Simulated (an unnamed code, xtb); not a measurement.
System: sum formula BHF, charge 0, multiplicity 2. It need not be the lowest isomer of its formula. SMILES: [BH]F

Atoms: B1, F2, H3. Bonds: B1-F2, B1-H3.

Optimised bond lengths (Å) and angles (degrees) at several levels: GFN2-xTB with xtb; PBE0/def2-TZVP with the unnamed code; MP2/def2-TZVP with the unnamed code.

```tsv
coordinate	GFN2-xTB	PBE0/def2-TZVP	MP2/def2-TZVP
B1-F2	1.308	[?]	1.309
B1-H3	1.175	[?]	1.199
F2-B1-H3	117.7	[?]	121.1
```

Problem. Some entries are withheld; supply them.

Solution. 
- B1-F2, PBE0/def2-TZVP: 1.301
- B1-H3, PBE0/def2-TZVP: 1.206
- F2-B1-H3, PBE0/def2-TZVP: 120.9
